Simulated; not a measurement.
Exchange energies: the exact (Fock) value of the Kohn-Sham orbitals and density-functional approximations, as 100 (|E| - |E exact|)/|E exact|, negative where the magnitude is too small. Species: Sb3+ [Kr] 4d10 5s2; Am+ [Rn] 5f7 7s1; B3+ [He]. Calculated with a radial shooting solver on a logarithmic mesh with Libxc functionals: non-relativistic Kohn-Sham, exchange-only PBE, spin-polarised, spherical densities, point nucleus. Every spin shell is full or empty, so the densities are truly spherical. Functionals are evaluated on that one density, not self-consistently.

| functional | Sb3+ | Am+ | B3+ |
|---|---|---|---|
| exact (hartree) | -162.906 | -454.615 | -2.88834 |
| LDA | -4.83 | -3.51 | -14.05 |
| B88 | +0.03 | +0.06 | -0.50 |
| PBEsol | -2.25 | -1.67 | -6.03 |
| RPBE | -0.23 | -0.23 | +0.01 |
| PW91 | 0.00 | +0.05 | -1.38 |
| OPTX | +1.26 | +2.10 | -0.32 |
| WC | -0.85 | -0.57 | -3.69 |
| AM05 | -4.49 | -3.35 | -10.83 |
| G96 | +0.35 | +0.48 | -0.10 |
| EV93 | -0.28 | -0.55 | +4.22 |
| revTPSS | -0.92 | -0.88 | +0.17 |
| SCAN | +0.17 | +0.02 | +0.21 |
| r2SCAN | -0.10 | -0.22 | +0.21 |
| TASK | -2.22 | -1.70 | +0.21 |
| MVS | +0.07 | +0.04 | +0.23 |

Cost: 3 timed runs behind this took 0.06 to 0.33 s of wall time each, on one thread (processor not recorded).
